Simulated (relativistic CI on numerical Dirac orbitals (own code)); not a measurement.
What each ingredient does to the levels of Rf XCVIII

Base calculation: Dirac-Coulomb-Breit CI, KLI orbitals optimised for each configuration, QED by a radiative potential, unscaled Slater integrals.

CI space (outside the closed core 1s2): 2s2 2p3, 2s 2p4, 2p5, 2s2 2p2 3s, 2s2 2p2 3p, 2s2 2p2 3d, 2p4 3s, 2p4 3p, 2s 2p3 3s, 2p4 3d, 2s 2p3 3p, 2s2 2p2 4s, 2s 2p3 3d, 2s2 2p2 4p, 2s2 2p2 4d, 2s2 2p2 4f. Levels of other configurations are missing.

Variants: (1) valence Slater integrals scaled by 0.9; (2) QED terms removed. Shifts of the energy above 2s2 2p3 2P°_3/2, in eV, for the lowest level and the first level of each name with at least 55 % of one term (blank where a level changes its place among those of its configuration and J or its character, or is not in the variant):

| Level | Base | Δ(1) | Δ(2) |
| --- | --- | --- | --- |
| 2s2 2p3 2P°_3/2 | 0.0 | 0.0 | 0.0 |
| 2s2 2p3 4S°_3/2 | 7404.4 | +5.6 | +4.0 |
| 2s2 2p3 2D°_5/2 | 7420.7 | +1.0 | +4.0 |
| 2s2 2p3 2P°_1/2 | 7520.1 | -5.0 | +4.0 |
| 2s 2p4 4P_5/2 | 8015.2 | +8.4 | +60.5 |
| 2s 2p4 2S_1/2 | 8194.9 | -6.3 | +60.6 |
| 2s 2p4 4P_3/2 | 15484.1 | +11.1 | +64.6 |
| 2s 2p4 2D_5/2 | 15524.5 | +3.6 | +64.6 |
| 2s 2p4 2D_3/2 | 15655.7 | -7.4 | +64.7 |
| 2s 2p4 2P_1/2 | 15656.2 | -5.8 | +64.7 |
| 2p5 2P°_3/2 | 16331.4 | -0.5 | +120.8 |
| 2p5 2P°_1/2 | 23806.3 | +1.2 | +125.5 |
| 2s2 2p2 3s 4P_3/2 | 24273.3 | +4.6 | -1.5 |
| 2s2 2p2 3s 2D_5/2 | 24287.0 | +0.6 | -1.5 |
| 2s2 2p2 3s 2P_1/2 | 24289.4 | +2.8 | -1.5 |
| 2s2 2p2 3s 2D_3/2 | 24300.7 | -0.3 | -1.5 |
| 2s2 2p2 3p 2F°_7/2 | 26650.7 | +1.5 | +15.3 |
| 2s2 2p2 3p 2D°_5/2 | 26700.3 | -2.8 | +15.3 |
| 2s2 2p2 3d 2G_7/2 | 26808.2 | +0.9 | +20.1 |
| 2s2 2p2 3d 4D_1/2 | 26811.2 | +4.2 | +20.1 |

At this charge energies of transitions that change n are usually good to better than 1 %, and those within a shell (Δn = 0) to a few per cent.

Ionisation energy from the two ground configurations alone: base 34598.2 eV; QED terms removed 34614.8 eV. The NIST ASD value (theoretical) is 34600 eV.

LS names give the leading component of a level, which can be under half, so a name can repeat, a term be missing and a line seem to break the LS rules.

Timing: 3 timed runs behind this took 0.35 to 0.76 s of wall time each, on one thread (processor not recorded).
